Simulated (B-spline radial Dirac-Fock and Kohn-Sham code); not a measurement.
# Photoabsorption cross section of Cm³⁺ by shell

System: the Cm³⁺ ion in the configuration 1s2 2s2 2p6 3s2 3p6 3d10 4s2 4p6 4d10 4f14 5s2 5p6 5d10 5f7 6s2 6p6.

Calculated with an atomic code on a B-spline grid, using a relativistic central-field model (Hartree-Slater potential of the initial state, Latter tail, multipole expansion of the photon field, Dirac-Fock thresholds).

Computed thresholds (eV): K 128264.1, L1 24566.4, L2 23686.6, L3 19004.2, M1 6379.8, M2 5981.2, M3 4881.2, M4 4261.4, M5 4046.5, N1 1725.9, N2 1543.3, N3 1247.8, N4 958.7, N5 905.2, N6 522.7, N7 508.7, O1 423.8, O2 348.7, O3 276.3, O4 163.6, O5 152.7, O6 35.84, O7 34.45, P1 88.94, P2 64.35, P3 51.56.

| photon energy (eV) | total (b) | K (%) | L (%) | M (%) | N (%) | O (%) | P (%) |
| --- | --- | --- | --- | --- | --- | --- | --- |
| 70.4 | 1.812e+07 | – | – | – | – | 88.2 | 11.8 |
| 80 | 1.539e+07 | – | – | – | – | 90.7 | 9.3 |
| 312 | 744900 | – | – | – | – | 88.1 | 11.9 |
| 400 | 786500 | – | – | – | – | 91.8 | 8.2 |
| 1790 | 1.117e+06 | – | – | – | 87.1 | 12.2 | 0.7 |
| 2000 | 884900 | – | – | – | 86.7 | 12.6 | 0.8 |
| 4920 | 428000 | – | – | 73.2 | 22.3 | 4.2 | 0.3 |
| 8047.8 | 139700 | – | – | 74.9 | 20.3 | 4.3 | 0.4 |
| 9251.7 | 98680 | – | – | 74.9 | 20.3 | 4.4 | 0.5 |
| 40000 | 8725 | – | 74.4 | 19.0 | 5.1 | 1.3 | 0.2 |
| 62100 | 2748 | – | 74.8 | 18.6 | 5.1 | 1.3 | 0.2 |
| 97400 | 826.5 | – | 75.0 | 18.4 | 5.0 | 1.3 | 0.2 |
| 100000 | 770.1 | – | 75.0 | 18.4 | 5.0 | 1.3 | 0.2 |
| 110000 | 596.3 | – | 75.0 | 18.4 | 5.0 | 1.3 | 0.2 |
| 200000 | 516.9 | 76.6 | 17.6 | 4.3 | 1.2 | 0.3 | 0.1 |
